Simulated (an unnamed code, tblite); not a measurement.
Cost and result up the ladder for Nb(NEt)(OMe)3 (C5H14NNbO3) (24 atoms). The state is a singlet with charge 0. Geometry: r2SCAN-D4/def2-SVP.

Cartesian coordinates in Å:
```
Nb 0.2174 -0.3509 -0.9846
N -0.5479 0.2701 0.4853
C -1.1175 0.7655 1.6958
C -0.0833 0.9341 2.8071
H -1.6116 1.7392 1.5059
H -1.9194 0.0817 2.0398
H -0.5519 1.3138 3.7294
H 0.3989 -0.0297 3.0335
H 0.7031 1.6419 2.5008
O 1.8609 0.5815 -1.2329
C 2.7132 1.5514 -0.6994
H 3.6261 1.0808 -0.2912
H 2.2242 2.1206 0.1129
H 3.0204 2.2639 -1.4855
O -0.9742 -0.0471 -2.4410
C -2.2263 0.4675 -2.7869
H -2.7602 0.8670 -1.9046
H -2.8521 -0.3202 -3.2434
H -2.1153 1.2831 -3.5239
O 0.5288 -2.2147 -0.7327
C 0.3930 -3.2738 0.1680
H -0.0671 -2.9442 1.1184
H 1.3809 -3.7132 0.3955
H -0.2402 -4.0683 -0.2663
```

The unnamed code on 2 threads of AMD EPYC 7R13 on a shared host and a share (18 GiB) of an NVIDIA H100 80GB HBM3; xTB runs through tblite. Times are rough, summed over both states, and most runs start from the orbitals of an earlier one. B2PLYP/def2-TZVP serves as the yardstick here, not as an exact answer. The other state is a doublet.

In the def2 sets Nb takes a core potential; there is no spin–orbit coupling. The xTB rows come from tblite. Correlated methods freeze 9 core orbitals; core or outer-core shells of Nb are correlated, in sets that lack core-valence functions. Single mean-field runs in def2-TZVP are fitted with def2-universal-jkfit. HOMO above LUMO, or a gap near zero within one spin, warns that the state may not be the lowest or that an electron is smeared out.

Correlated methods converge slowly with the basis.

Raw xTB energies of ions are shifted by several eV.

| level | functions | vertical IE (eV) | difference from B2PLYP/def2-TZVP (eV) | remarks |
| --- | --- | --- | --- | --- |
| r2SCAN-D4/def2-TZVP | 403 | 8.45 | -0.36 | gap within one spin near zero (+1 doublet) |
| PBE0-D4/def2-TZVP (with forces) | 403 | 8.63 | -0.18 | – |
| GFN2-xTB | 59 | 12.75 | 3.94 | – |
| B2PLYP/def2-TZVP | 403 | 8.81 | 0.00 | test for broken spin undecided (singlet) |
| GFN1-xTB | 73 | 12.92 | 4.11 | – |
| r2SCAN0-D4/def2-TZVP | 403 | 8.61 | -0.20 | – |
| ωB97M-V/def2-TZVP (with forces) | 403 | 8.76 | -0.05 | – |
| PBE-D4/def2-TZVP | 403 | 8.33 | -0.48 | gap within one spin near zero (+1 doublet) |

Question: Estimate how long each takes.

Answer: B2PLYP/def2-TZVP 7.9 s; r2SCAN0-D4/def2-TZVP 8.4 s; PBE0-D4/def2-TZVP (with forces) 9.5 s; PBE-D4/def2-TZVP 9.8 s; r2SCAN-D4/def2-TZVP 11 s; ωB97M-V/def2-TZVP (with forces) 16 s. On shared hardware such times vary by a factor of up to 3.
